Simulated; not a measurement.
An input meant for GeClH3 (GeH3Cl) (charge 0, singlet).

```yaml
crystal:
  periodic: [true, true, true]
  atoms:
    - {symbol: Ge, position_ang: [-0.001031, 0.001642, -0.161768]}
    - {symbol: Cl, position_ang: [0.012845, -0.020105, 2.011220]}
    - {symbol: H, position_ang: [1.470729, 0.011003, -0.625883]}
    - {symbol: H, position_ang: [-0.745405, 1.280797, -0.599016]}
    - {symbol: H, position_ang: [-0.737138, -1.273347, -0.624544]}
basis:
  gaussian: {orbitals: def2-mTZVPP}
hamiltonian: {xc: {name: wB97X-V}}
scf: {omitted_lower_state_checks: [starts]}
output: {forces: true}
```

```sh
$ dft run in.yaml --threads 4 --pin off --events-out ev --progress --plain --max-ram 3916MiB
```

Q: Predict how the program answers.

A: The input was rejected before any iteration. The species is marked periodic without a cell.
```
Error: YAML parse error: error: line 2 column 3: crystal: missing field `lattice` (a structure is typed as `lattice` and `atoms`, a molecule's as `atoms` in Å alone, or read from a run's directory, `checkpoint`)
 --> <input>:2:3
1 | crystal:
2 |   periodic: [true, true, true]
3 |   atoms:
4 |     - {symbol: Ge, position_ang: [-0.001031, 0.001642, -0.161768]}
```

The run behind this (5 atoms in its input) lasted 0.05 s of wall time on 4 threads of Intel Xeon at 2.5 GHz. The host was shared with other jobs. The program was a development build.
